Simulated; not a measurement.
Reactions of `BC1(C)CO1`.

Computed with an electronic-structure code on PBE0-D4/def2-TZVP structures; ΔE is electronic, products minus reactants. CBS: MP2 limit from def2 TZ/QZ plus the TZ coupled-cluster correction, frozen cores. This one scheme is used for every species. Triplets are unrestricted, without spin–orbit coupling. For As, Br, Ge outer-core shells are correlated without core-valence functions, which leaves a few kJ/mol of doubt a bond. Scalar relativity is left out up to krypton. One conformer a species, not always the lowest. Close contacts that the SMILES don't draw, and that count in the energies: H···B 1.36 Å in `B[As](C)[SiH3]`.

Question: Order these by ΔE at CCSD(T)/CBS, lowest first. (An estimate is asked.)
A. `BC1(C)CO1` + `C[SiH](N)O` → `B[Si](C)(N)O` + `CC1CO1`
B. `BC1(C)CO1` + `S[CH2][GeH3]` → `BS[CH2][GeH3]` + `CC1CO1`
C. `BC1(C)CO1` + `C[AsH][SiH3]` → `B[As](C)[SiH3]` + `CC1CO1`
D. `BC1(C)CO1` → `BC1CO1` + `[CH2]` (triplet)
E. `BC1(C)CO1` + `O[Si](F)(F)Br` → `BO[Si](F)(F)Br` + `CC1CO1`
F. `BC1(C)CO1` + H₂ → `BC1CO1` + CH₄
G. `BC1(C)CO1` + `CCCCO` → `CCCC(C)O` + `BC1CO1`
H. `BC1(C)CO1` + `N=CCN` → `C/N=C\CN` + `BC1CO1`

Answer: E (-1.30 eV), B (-1.04 eV), F (-0.55 eV), C (-0.38 eV), G (-0.01 eV), A (+0.40 eV), H (+0.55 eV), D (+4.66 eV).

Largest T1 diagnostic: 0.013, for `BS[CH2][GeH3]`.

Wall-clock times of runs on species here (2 to 18 atoms): PBE0-D4/def2-TZVP relaxation (18 runs), 0.15 s to 4.7 min each on 2 to 4 threads, plus one NVIDIA H100 GPU for one of the runs; PBE0-D4/def2-TZVP vibrational analysis (14 runs), 0.15 s to 3.7 min each on 2 to 4 threads. They ran on various AMD EPYC, Arm Neoverse and Intel Xeon processors (where recorded). Some hosts and some GPUs were shared, and the program was a development build.
